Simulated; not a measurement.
Correlation energies from several functionals, in hartree. Species: Zn [Ar] 3d10 4s2; Am33+ [Kr] 4d10 4f14 5s2; Ag [Kr] 4d10 5s1. Method: non-relativistic Kohn-Sham, LDA (Slater exchange, Perdew-Wang correlation), spin-polarised, spherical densities, point nucleus; computed with a radial shooting solver on a logarithmic mesh with Libxc functionals. Every spin shell is full or empty, so the densities are truly spherical. Functionals are evaluated on that one density, not self-consistently.

functional       Zn    Am33+       Ag
PW92        -2.6528  -7.5957  -4.4411
VWN5        -2.6652  -7.6227  -4.4608
PZ          -2.6488  -7.6170  -4.4386
PBE         -1.4005  -4.1741  -2.4714
PBEsol      -1.6076  -4.6874  -2.7997
LYP         -1.4306  -3.6280  -2.3654
PW91        -1.5207  -4.5575  -2.6694
AM05        -2.4414  -7.1734  -4.1324
OP (B88)    -1.3756  -3.5944  -2.2946
TPSS        -1.4048  -4.1757  -2.4723
revTPSS     -1.4290  -4.1967  -2.5033
SCAN        -1.4257  -4.1977  -2.4770
r2SCAN      -1.4347  -4.1961  -2.4910
B95         -1.6755  -5.5537  -2.9947
Tao-Mo      -1.3356  -4.0931  -2.3852

Timing: 3 timed runs behind this took 0.27 to 0.32 s of wall time each, on one thread (processor not recorded).
